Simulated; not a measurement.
Values are calculated unless marked as measured or tabulated.
All-electron atom: Xe4+ in [Kr] 4d10 5s2 5p2 (the NIST ground configuration). Code: a radial shooting solver on a logarithmic mesh with Libxc functionals. Model: scalar-relativistic Kohn-Sham, exchange-only r2SCAN, spin-polarised, spherical densities, finite nucleus; open shells are filled with parallel spins first (spin-orbit coupling, left out, can overturn this in heavy ions); meta-GGA in the generalised Kohn-Sham scheme; Fermi nuclear charge, rms radius 4.7859 fm.

X-ray form factor f0, the Fourier transform of the density (f0(0) = 50):

| sin(theta)/lambda (1/angstrom) | f0 (electrons) |
|---|---|
| 0.05 | 49.440 |
| 0.1 | 47.873 |
| 0.15 | 45.588 |
| 0.2 | 42.930 |
| 0.25 | 40.186 |
| 0.3 | 37.536 |
| 0.4 | 32.775 |
| 0.5 | 28.753 |
| 0.6 | 25.410 |
| 0.8 | 20.591 |
| 1 | 17.579 |
| 1.25 | 14.871 |
| 1.5 | 12.469 |
| 2 | 8.529 |

Time and hardware: the run behind this took 0.26 s (wall time) on one thread of Arm Neoverse N1. The host was shared with other jobs.
